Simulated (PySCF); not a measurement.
**Simulated characterisation data**

PySCF 2.14 calculation with shielding tensors at PBE0/pcSseg-1 (GIAO) and geometry: GFN2-xTB; one computed conformer, non-relativistic, no solvent, one averaged value for each set of equivalent atoms.

δ = σ(ref) − σ, references computed at the same level: TMS for $^{1}$H (σ = 31.72 ppm), $^{13}$C (σ = 186.93 ppm). Splittings of carbon signals by F and P are missing where no couplings were computed. Where no couplings were computed, multiplicities follow the n + 1 count of equivalent neighbours, and m marks all less simple cases (inequivalent or close neighbours, rings, F or P nearby). Shifts are as computed. Against solution values, carbons near 30 ppm lie about +3 ppm off and those near 130 ppm about +5 ppm. Of 1211 compounds with measured shifts, 218 miss one by over three times the rms of a fit or turn the order of signals round; such compounds aren't used in these exercises.

Compound 1 (C5H10O3). $^{1}$H NMR (500 MHz, computed): δ 6.25 (q, 1H), 3.56 (s, 3H), 2.14 (s, 3H), 1.35 (d, 3H). $^{13}$C{$^{1}$H} NMR (computed): δ 176.7, 97.3, 59.1, 23.4, 23.4. Structure: `O(C)[C@H](C)OC(C)=O`.

Compound 2 (C5H10O3). $^{1}$H NMR (500 MHz, computed): δ 4.96 (s, 2H), 4.07 (s, 2H), 3.52 (s, 3H), 2.31 (s, 3H). $^{13}$C{$^{1}$H} NMR (computed): δ 214.8, 98.7, 75.5, 56.5, 22.7. Structure: `COCOCC(C)=O`.

Compound 3 (C5H7F4P). $^{1}$H NMR (500 MHz, computed): δ 2.54 (m, 3H), 2.30 (m, 2H), 2.24 (m, 2H). $^{13}$C{$^{1}$H} NMR (computed): δ 231.3 (C), 135.4 (C), 36.3 (CH2), 27.3 (CH3), 20.5 (CH2). Structure: `C/C(F)=P/CCC(F)(F)F`.

Run times: 3 timed runs behind this (PBE0/pcSseg-1 NMR shielding; inputs of 17 to 18 atoms) needed 28 to 43 s of wall time each, on one thread of Arm Neoverse N1 or Arm Neoverse V1 (where recorded). Some hosts were shared with other jobs, which can slow a run.
